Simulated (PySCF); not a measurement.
# A survey of ²⁹Si NMR shifts

Non-relativistic Hamiltonian, a single conformation, no solvent, averaged over atoms made equivalent by symmetry, fast rotation or ring inversion. Shielding tensors at PBE0/pcSseg-1 (GIAO); coordinates at the GFN2-xTB level; PySCF.

Shieldings were converted by a linear fit to measured shifts: ²⁹Si (scatter 8.9 ppm rms, 25.8 ppm with the 6 outliers that the fit left out vs TMS, solution or neat liquid). Occasional misses reach two or three times the rms, and more in compound classes unlike the fitted ones.

Q: Give the ²⁹Si shifts of `F[Si@@H]([SiH3])S[SiH3]`, `COC(=O)C(=O)O[SiH3]`, `O[Si@@]1(O[SiH3])CSCCS1`, `FC[Si@@H]1CCN1`, `[SiH3]C1C=C1`, `CCC1=C[C@H]1[SiH3]`, `C=C[C@@H]1CCO[Si@H]1F`.

A: 
```tsv
compound	environment	δ (ppm)
[F:1][Si@@H:2]([SiH3:3])[S:4][SiH3:5]	Si2: silicon bonded to F, S, Si, H	21.7
[F:1][Si@@H:2]([SiH3:3])[S:4][SiH3:5]	Si5: silicon bonded to S, 3 H	-55.8
[F:1][Si@@H:2]([SiH3:3])[S:4][SiH3:5]	Si3: silicon bonded to Si, 3 H	-101.6
COC(=O)C(=O)O[SiH3]	silicon bonded to O, 3 H	-36.6
[OH:1][Si@@:2]1([O:3][SiH3:4])[CH2:5][S:6][CH2:7][CH2:8][S:9]1	Si4: silicon bonded to O, 3 H	-38.4
[OH:1][Si@@:2]1([O:3][SiH3:4])[CH2:5][S:6][CH2:7][CH2:8][S:9]1	Si2: silicon bonded to C, 2 O, S, in a 6-membered ring	-41.7
FC[Si@@H]1CCN1	silicon bonded to 2 C, N, H, in a 4-membered ring	0.6
[SiH3]C1C=C1	silicon bonded to C, 3 H	-59.1
CCC1=C[C@H]1[SiH3]	silicon bonded to C, 3 H	-62.1
C=C[C@@H]1CCO[Si@H]1F	silicon bonded to C, F, O, H, in a 5-membered ring	-5.5
```

Q: Order these by ²⁹Si shift, lowest first.
A. CO[Si@@H]1CC=C(F)C1
B. CO[SiH2]/C=C\C=C\F
C. C=C(C)[C@@H]1C[SiH2]1
D. CC(=O)OC1=C[SiH2][C@H]1Cl
E. C#CC[C@@H](C)[SiH3]

A: C (-128.4 ppm, silicon bonded to 2 C, 2 H, in a 3-membered ring), E (-56.5 ppm, silicon bonded to C, 3 H), D (-43.4 ppm, silicon bonded to 2 C, 2 H, in a 4-membered ring), B (-31.0 ppm, silicon bonded to C, O, 2 H), A (0.0 ppm, silicon bonded to 2 C, O, H, in a 5-membered ring).

Run times: 12 timed runs behind this (PBE0/pcSseg-1 NMR shielding; inputs of 10 to 19 atoms) took 14 to 99 s of wall time each (median 44 s), on one thread of various AMD EPYC, Arm Neoverse and Intel Xeon processors (where recorded). Some hosts were shared with other jobs.
